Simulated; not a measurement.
Initial-state core-level shifts of the rutherfordium ion Rf3+ when its valence configuration changes from [Rn] 5f14 7s1. Method: scalar-relativistic Kohn-Sham, PBE, spin-polarised, spherical densities, finite nucleus; open shells are filled with parallel spins first (spin-orbit coupling, left out, can overturn this in heavy ions); Fermi nuclear charge, rms radius 5.95 fm (estimated from 0.836 A^(1/3) + 0.57 fm); computed with a radial shooting solver on a logarithmic mesh with Libxc functionals. Shifts are changes of the shell-averaged eigenvalues in eV (positive: less bound); the change of the density at the nucleus, which sets a Mossbauer isomer shift, is in e/bohr^3, on a base of 1.951e+07.

\begin{tabular}{lrrrrr}
valence & 3s & 3d & 4s & 5d & density at nucleus \\ \hline
5f12 7s1 7p2 & -23.595 & -23.586 & -23.341 & -21.601 & +863 \\
5f12 6d2 7s1 & -15.412 & -15.384 & -15.202 & -13.508 & +718 \\
5f13 6d2 & -5.450 & -5.429 & -5.377 & -4.596 & -563 \\
5f13.5 7s1 7p0.5 & -5.734 & -5.732 & -5.687 & -5.328 & +202 \\
5f13 6d1 7s1 & -7.596 & -7.583 & -7.506 & -6.739 & +352 \\
5f13 7s1 7p1 & -11.580 & -11.576 & -11.475 & -10.707 & +412 \\
5f13 7s2 & -9.859 & -9.855 & -9.751 & -8.990 & +1304 \\
5f14 7p1 & -1.817 & -1.817 & -1.821 & -1.818 & -822 \\
5f13.5 6d0.5 7s1 & -3.770 & -3.764 & -3.729 & -3.365 & +174 \\
\end{tabular}

Time and hardware: 10 timed runs behind this needed 0.33 to 0.35 s of wall time each (median 0.34 s), on one thread (processor not recorded).
